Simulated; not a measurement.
All-electron atom: Au V in [Kr] 4d10 4f14 5s1 5p6 5d7 6p1 (not the ground configuration). Method: Dirac Kohn-Sham, exchange-only PBE, spin-unpolarised, spherical densities, finite nucleus; open shells fill j = l - 1/2 first; Fermi nuclear charge, rms radius 5.4371 fm; computed with a radial shooting solver on a logarithmic mesh with Libxc functionals.

Normalised radial functions P(r) = r R(r) (large component), r in bohr:

r,5p3/2,5d5/2
0.0007372,0.0008,0.0000
0.0008582,0.0011,0.0000
0.0009912,0.0015,0.0000
0.001154,0.0019,0.0000
0.001343,0.0026,0.0000
0.001564,0.0034,0.0000
0.001806,0.0044,0.0000
0.002103,0.0059,0.0000
0.002448,0.0077,0.0001
0.002849,0.0102,0.0001
0.003291,0.0132,0.0002
0.003831,0.0172,0.0003
0.00446,0.0225,0.0004
0.005192,0.0292,0.0006
0.005996,0.0372,0.0009
0.006981,0.0478,0.0014
0.008126,0.0611,0.0021
0.009461,0.0773,0.0032
0.01093,0.0958,0.0047
0.01272,0.1189,0.0071
0.01481,0.1457,0.0105
0.01724,0.1756,0.0154
0.02007,0.2077,0.0225
0.02318,0.2383,0.0318
0.02698,0.2680,0.0451
0.03141,0.2908,0.0631
0.03657,0.3009,0.0867
0.04223,0.2929,0.1148
0.04916,0.2595,0.1508
0.05723,0.1952,0.1924
0.06663,0.0981,0.2369
0.07695,-0.0202,0.2775
0.08958,-0.1607,0.3116
0.1043,-0.2953,0.3271
0.1214,-0.3934,0.3128
0.1402,-0.4226,0.2625
0.1632,-0.3610,0.1653
0.19,-0.1974,0.0260
0.2212,0.0463,-0.1402
0.2555,0.3021,-0.2973
0.2974,0.5250,-0.4277
0.3462,0.6227,-0.4850
0.4031,0.5435,-0.4424
0.4692,0.2852,-0.2932
0.5419,-0.0781,-0.0691
0.6309,-0.5007,0.2189
0.7345,-0.8648,0.5108
0.855,-1.0910,0.7566
0.9875,-1.1450,0.9108
1.15,-1.0460,0.9707
1.338,-0.8397,0.9279
1.558,-0.5950,0.8049
1.799,-0.3818,0.6451
2.095,-0.2095,0.4648
2.438,-0.0990,0.3017
2.839,-0.0395,0.1741
3.278,-0.0139,0.0914
3.817,-0.0037,0.0399
4.443,-0.0008,0.0145
5.173,-0.0001,0.0042
5.974,0.0000,0.0010
6.954,0.0000,0.0002
8.096,0.0000,0.0000

5p3/2: eigenvalue -112.10 eV, 3 radial nodes at r = 0.0752, 0.215, 0.527 bohr, <r> = 1.07 bohr, 90 % of the charge inside 1.54 bohr. 5d5/2: eigenvalue -58.231 eV, 2 radial nodes at r = 0.195, 0.563 bohr, <r> = 1.36 bohr, 90 % of the charge inside 2.02 bohr.

Timing: the run behind this took 0.18 s (wall time) on one thread (processor not recorded).
